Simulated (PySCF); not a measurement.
**Electric field gradients and quadrupole coupling constants**

Compound: C4H10O2SSi2.
Cartesian coordinates in Å at the GFN2-xTB level; atoms count from 1:
```xyz
19
C4H10O2SSi2 angstrom
C      1.779   -0.712   -1.826
S      2.608   -0.413   -0.241
O      3.905   -1.033   -0.272
O      2.542    0.988    0.058
C      1.576   -1.334    0.968
C      0.227   -0.871    0.842
C     -0.893   -0.454    0.680
Si    -2.588    0.268    0.492
Si    -2.830    2.093    1.888
H      1.839   -1.769   -2.047
H      0.753   -0.381   -1.725
H      2.298   -0.135   -2.581
H      1.690   -2.389    0.731
H      1.995   -1.117    1.949
H     -3.507   -0.849    0.762
H     -2.702    0.564   -0.946
H     -4.202    2.611    1.833
H     -1.937    3.191    1.519
H     -2.564    1.750    3.288
```

Field gradients from the PBE0/pcSseg-1 density (PySCF, non-relativistic), principal values in atomic units, ordered |Vxx| ≤ |Vyy| ≤ |Vzz|:

```csv
atom,Vxx,Vyy,Vzz
S2,0.0212,0.1996,-0.2208
O3,-0.6409,-0.7042,1.3451
O4,-0.6234,-0.7180,1.3414
```

Problem. Find the asymmetry η = (Vxx − Vyy)/Vzz and the couplings χ = eQV/h (234.96 MHz × Q in barn × V in au), with Q(33S) = −0.0678 b, Q(17O) = −0.0256 b.

Solution. 
```
atom      environment  nucleus     η  χzz (MHz)  χxx (MHz)  χyy (MHz)
  S2  sulfonyl sulfur      33S  0.81      3.518     -0.337     -3.180
  O3  sulfonyl oxygen      17O  0.05      -8.09       3.86       4.24
  O4  sulfonyl oxygen      17O  0.07      -8.07       3.75       4.32
```

The tensor is traceless: Vxx + Vyy + Vzz = 0.

Problem. What is Vzz at O4 in SI units (1 au = 9.71736 × 10²¹ V/m²)?

Solution. 1.3414 au = 13.034 × 10²¹ V/m².

Problem. And the gradient at the other heavy atoms, for which no coupling is worked out here?

Solution. 
| atom | environment | Vzz (au) | η |
| --- | --- | --- | --- |
| C1 | S-methyl carbon | 0.247 | 0.11 |
| C5 | sp3 carbon bound to sulfur | 0.177 | 0.83 |
| C6 | alkyne carbon | -0.292 | 0.06 |
| C7 | alkyne carbon | -0.328 | 0.13 |
| Si8 | SiH2 silicon | 0.380 | 0.13 |
| Si9 | SiH3 silicon | 0.101 | 0.44 |

Problem. What couplings would deuterons (Q(2H) = 0.00286 b) have in place of the hydrogens, at this geometry?

Solution. 
| atom | bonded to | bond length (Å) | Vzz (au) | η | χzz (kHz) |
| --- | --- | --- | --- | --- | --- |
| H10 | C1 | 1.082 | 0.3199 | 0.05 | 215 |
| H11 | C1 | 1.082 | 0.3146 | 0.04 | 211 |
| H12 | C1 | 1.082 | 0.3197 | 0.04 | 215 |
| H13 | C5 | 1.088 | 0.3050 | 0.02 | 205 |
| H14 | C5 | 1.088 | 0.3043 | 0.03 | 204 |
| H15 | Si8 | 1.471 | 0.1570 | 0.02 | 105 |
| H16 | Si8 | 1.473 | 0.1562 | 0.02 | 105 |
| H17 | Si9 | 1.468 | 0.1606 | 0.01 | 108 |
| H18 | Si9 | 1.463 | 0.1638 | 0.01 | 110 |
| H19 | Si9 | 1.465 | 0.1626 | 0.01 | 109 |

Geometry: GFN2-xTB, one conformer, isolated molecule. GFN2-xTB bond lengths can be off by several hundredths of an ångström, more for odd bonds, and the gradients follow them. The basis is small and wasn't made for field gradients, so the couplings can be 20 % off.

The run behind these numbers computed NMR shieldings as well. On one thread of an Arm Neoverse N1, no GPU, on a shared host, this took 92 s of wall time and 1.1 GiB of memory at its peak.
